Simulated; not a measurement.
Reactions of C₄H₇Br, SMILES `CC1CC1Br`.

Calculated with an electronic-structure code (gas phase, PBE0-D4/def2-TZVP geometries, no zero-point term in ΔE). CCSD(T)/CBS is the MP2 limit (def2-TZVPP, def2-QZVPP) plus CCSD(T) − MP2 in def2-TZVPP, frozen cores. This one scheme is used for every species, atoms too. Double bonds are as drawn, so ΔE can hold a change between cis and trans. DFT in def2-TZVPP. Open shells (•) are unrestricted, without spin–orbit coupling. Spin–orbit coupling would lower the free atoms: a little for C; clearly for Br. Bonds to Br are less sure, by a few kJ/mol each and by 10 to 20 or more in all where they break to atoms, as the def2 sets lack core-valence functions. Scalar relativity is left out up to krypton. Each species was taken in one conformer, which may not be the lowest.

| reaction | PBE-D4 (eV) | CCSD(T)/CBS(def2) (eV) |
| --- | --- | --- |
| `C[C@H]1C[C@@H]1Br` → `C/C=C(\C)Br` | -0.37 | -0.41 |
| `C[C@H]1C[C@@H]1Br` → Br• + 4 C• + 7 H• | 49.69 | 48.43 |
| `C[C@H]1C[C@@H]1Br` → `CC/C=C\Br` | -0.23 | -0.29 |
| `C[C@H]1C[C@@H]1Br` → `CC(C)=CBr` | -0.40 | -0.44 |
| `C[C@H]1C[C@@H]1Br` + H₂ → `CC1CC1` + HBr | -0.68 | -0.72 |
| `C[C@H]1C[C@@H]1Br` + H₂S → `C[C@H]1C[C@@H]1S` + HBr | -0.10 | -0.09 |

Largest T1 diagnostic: 0.009, for H₂S.

Wall-clock times of runs on species here (2 to 13 atoms): PBE-D4/def2-TZVPP single point (9 runs), 0.1 to 6 s each; CCSD(T)/def2-TZVPP single point (9 runs), 0.1 s to 8 min each. They ran on 2 to 4 threads of various AMD EPYC, Arm Neoverse and Intel Xeon processors (where recorded). Some hosts were shared with other jobs. The program was a development build.
